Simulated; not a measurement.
All-electron atom: the curium ion Cm2+ in [Hg] 5f9 6p5 (not the ground configuration). Method: Dirac Kohn-Sham, BP86, spin-unpolarised, spherical densities, point nucleus; open shells fill j = l - 1/2 first; computed with a radial shooting solver on a logarithmic mesh with Libxc functionals.

Radial electron density D(r) = 4 pi r^2 rho(r):

| r (bohr) | D(r) (e/bohr) |
|---|---|
| 0.0007132 | 19.32 |
| 0.0008369 | 23.69 |
| 0.0009821 | 28.93 |
| 0.001143 | 34.83 |
| 0.001342 | 42.09 |
| 0.001575 | 50.54 |
| 0.001848 | 60.21 |
| 0.002151 | 70.50 |
| 0.002524 | 82.39 |
| 0.002962 | 95.09 |
| 0.003449 | 107.5 |
| 0.004047 | 120.4 |
| 0.004749 | 132.3 |
| 0.005529 | 141.8 |
| 0.006488 | 149.0 |
| 0.007614 | 152.6 |
| 0.008935 | 152.1 |
| 0.0104 | 148.3 |
| 0.01221 | 142.1 |
| 0.01432 | 135.9 |
| 0.01668 | 133.0 |
| 0.01957 | 135.6 |
| 0.02297 | 145.4 |
| 0.02673 | 159.9 |
| 0.03137 | 176.2 |
| 0.03682 | 186.6 |
| 0.04321 | 185.9 |
| 0.0503 | 175.0 |
| 0.05903 | 159.8 |
| 0.06927 | 152.2 |
| 0.08064 | 158.7 |
| 0.09463 | 174.9 |
| 0.111 | 184.2 |
| 0.1293 | 173.5 |
| 0.1517 | 145.1 |
| 0.178 | 120.7 |
| 0.2089 | 118.4 |
| 0.2432 | 130.5 |
| 0.2854 | 134.3 |
| 0.3349 | 114.2 |
| 0.3899 | 82.58 |
| 0.4576 | 56.68 |
| 0.537 | 46.69 |
| 0.6251 | 44.58 |
| 0.7336 | 40.29 |
| 0.8609 | 32.14 |
| 1.01 | 23.81 |
| 1.176 | 17.88 |
| 1.38 | 13.31 |
| 1.62 | 9.440 |
| 1.886 | 6.170 |
| 2.213 | 3.443 |
| 2.597 | 1.645 |
| 3.023 | 0.7012 |
| 3.547 | 0.2424 |
| 4.163 | 0.07085 |
| 4.885 | 0.01767 |
| 5.687 | 0.004045 |
| 6.674 | 0.0006898 |

D(r) has 4 maxima, at r = 0.00812, 0.0396, 0.111, 0.272 bohr, and minima at 0.0169, 0.0698, 0.196 bohr, inside which lie 2.09, 10.87, 30.29 electrons.

The calculation behind this took 0.31 s of wall time on one thread of Arm Neoverse N1. The host was shared with other jobs.
